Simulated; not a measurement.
Several starts with the same atoms were relaxed. W(O)F4, drawn as [O]=[W]([F])([F])([F])[F]. Multiplicity 1 throughout.

Atoms are numbered as in this geometry, which each start damages in one way:

```xyz
6

W      0.1047    -0.0609     0.0982
O      1.2321    -0.7161     1.1458
F     -1.1304     0.6464    -1.0472
F      0.0595     1.6673     0.8051
F      1.0449    -0.3195    -1.4961
F     -1.3108    -1.2173     0.4943
```
Charge 0, spin multiplicity 1.

Method: PBE/def2-TZVP with def2 ECPs, restricted.

```csv
,start,first stationary point,final structure,point group,ΔE (kcal/mol)
A,bond W1-F6 stretched by 1.4 A,minimum,same bonds; against B: F–W 1.85/1.94 against 1.87 Å; sorted bond angles differing by up to 75°,C3v,20.4
B,"every atom displaced at random, sigma 0.30 A",minimum,same bonds,C4v,0.0
C,all coordinates scaled by 1.25,minimum,same bonds; against B: F–W 1.85/1.94 against 1.87 Å; sorted bond angles differing by up to 75°,C3v,20.4
D,positions of O2 and F3 exchanged,minimum,same bonds; against B: F–W 1.85/1.94 against 1.87 Å; sorted bond angles differing by up to 75°,C3v,20.4
```

ΔE is the electronic energy of the final structure above the lowest one found. Bonds are judged by distance (1.2 times the sum of covalent radii, 1.32 for bridging hydrogen, 1.5 where pieces are held stiffly; atoms across a flat four-ring of two O, N, S or halogen bridges, and doubly bridged s-block atoms, are not joined). An optimiser finds the nearest stationary point, so a lower structure may exist.
Spin–orbit coupling is left out, which matters for heavy atoms.
